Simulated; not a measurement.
Consider the substitution at a C–N bond: `C[N](C)[AlH][Cl]` + `NBF` → `CNBF` + `C[NH][AlH][Cl]`.

Gas-phase electronic energies from the program, PBE0-D4/def2-TZVP geometries. CCSD(T)/CBS is the MP2 limit (def2-TZVPP, def2-QZVPP) plus CCSD(T) − MP2 in def2-TZVPP, frozen cores. This one scheme is used for every species. DFT in def2-TZVPP. B3LYP here is the variant with VWN-RPA as its local correlation; programs differ in this. One conformer a species, not always the lowest.

```csv
level,ΔE (kJ/mol),difference from CCSD(T)/CBS
B3LYP-D4,5.1,-0.4
r2SCAN0-D4,5.7,0.2
BHLYP-D4,4.5,-1.0
ωB97M-V,5.4,-0.1
RPA@PBE/def2-TZVPP,5.3,-0.2
CCSD/def2-SVP,4.4,-1.1
MP2/def2-TZVPP,8.9,3.4
SCS-MP2/def2-TZVPP,6.1,0.6
CCSD/def2-TZVPP,4.8,-0.7
HF/CBS(def2),-2.0,-7.5
CCSD(T)/CBS,5.5,0
```

Problem. What do rigid-rotor, harmonic-oscillator terms from PBE0-D4/def2-TZVP frequencies (298.15 K, 1 bar) make of the CCSD(T)/CBS value? (Estimate.)

Solution. Computed: ΔZPE = +1.4 kJ/mol, ΔH = +7.1 kJ/mol, ΔS = 7 J/(mol·K), ΔG = +4.9 kJ/mol.

Largest T1 diagnostic among the species: 0.012.

Leaving LDA and LC-ωPBE aside and taking each functional with its dispersion term where it has one, the values, not all of them listed here, spread over 3.7 kJ/mol, from B2PLYP to revPBE-D4. LDA lies +5.4 kJ/mol from PBE without D4. In def2-TZVPP, CCSD(T) changes the Hartree–Fock value by +8.3 kJ/mol (the triples alone add +1.6 kJ/mol) and MP2 changes it by +10.7 kJ/mol. The D4 term adds +4.4 kJ/mol with B3LYP and +2.4 kJ/mol with PBE0; it sums over pairs of atoms, weighted by their polarisabilities, and B3LYP, whose exchange is more repulsive, gets the larger term.

CCSD(T)/CBS has its own doubt, a few kJ/mol and more with outer-core shells, so smaller differences from it don't rank the levels.

Wall times of runs on species here (6 to 12 atoms): revPBE-D4/def2-TZVPP single point (4 runs), 0.35 to 4.4 s each; PBE0-D4/def2-TZVPP single point (4 runs), 0.45 to 6.5 s each; B3LYP-D4/def2-TZVPP single point (4 runs), 0.6 to 9.5 s each; B97M-V/def2-TZVPP single point (4 runs), 1.1 to 22 s each; MP2/def2-QZVPP single point (2 runs), 21 to 37 s each; PBE0-D4/def2-TZVP vibrational analysis (4 runs), 11 s to 4.2 min each. They ran on 2 to 4 threads of AMD EPYC 7R13 or Arm Neoverse V2 (where recorded). Some hosts were shared with other jobs. The program was a development build.
